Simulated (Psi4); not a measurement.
Someone meant to run HF/def2-SVP (Psi4) on F₃In, charge -1, doublet, at a GFN2-xTB geometry (such geometries of metal compounds can be far from the true shape) (a state made from the parent by changing its charge; the spin is typed, not shown lowest) (core potentials on In) (a gas-phase anion, which may not be bound at this level).

The Psi4 input:
```
memory 2 GB

molecule {
-1 2
In   -0.00000000    0.00000000   -0.00000000
F    -1.95003473   -1.18606829    0.03491373
F     0.01763842    2.14457977   -0.78171535
F     1.93239631   -0.95851148    0.74680162
}

set {
  basis def2-svp
}

energy('scf')
print_variables()
```

The log (banner, timings and long lists left out):

```
  Basis Set: DEF2-SVP
    Blend: DEF2-SVP
    Number of shells: 28
    Number of basis functions: 68
    Number of Cartesian functions: 73
    Spherical Harmonics?: true
    Max angular momentum: 2

  Core potential: DEF2-SVP
    Number of shells: 4
    Number of ECP primitives: 18
    Number of ECP core electrons: 28
    Max angular momentum: 3

Traceback (most recent call last):
  File "psi4", line 375, in <module>
  File "<string>", line 24, in <module>
  File "site-packages/psi4/driver/driver.py", line 533, in energy
  File "site-packages/psi4/driver/procrouting/proc.py", line 2760, in run_scf
  File "site-packages/psi4/driver/procrouting/proc.py", line 1939, in scf_helper
  File "site-packages/psi4/driver/procrouting/proc.py", line 1438, in scf_wavefunction_factory

RuntimeError:
Fatal Error: RHF: RHF reference is only for singlets.
The most recent 5 function calls were:

psi::PsiException::PsiException(std::__cxx11::basic_string<char, std::char_traits<char>, std::allocator<char> >, char const*, int)

Printing out the relevant lines from the Psithon --> Python processed input file:
    F     0.01763842    2.14457977   -0.78171535
    F     1.93239631   -0.95851148    0.74680162
    """)
    core.IO.set_default_namespace("")
    core.set_global_option("BASIS", "def2-svp")
--> energy('scf')
    print_variables()

!----------------------------------------------------------------------------------!
!                                                                                  !
! Fatal Error: RHF: RHF reference is only for singlets.                            !
! The most recent 5 function calls were:                                           !
! psi::PsiException::PsiException(std::__cxx11::basic_string<char,                 !
!     std::char_traits<char>, std::allocator<char> >, char const*, int)            !
!                                                                                  !
!----------------------------------------------------------------------------------!
```

Question: Find the mistake and give the fix.

Answer: The reference was left at its restricted default for an open shell. The program stops before any SCF cycle: `Fatal Error: RHF: RHF reference is only for singlets.`. Mend: set reference uhf or uks.
```diff
   basis def2-svp
+  reference uhf
 }
```
The mended run converges to -487.32870 Eh.
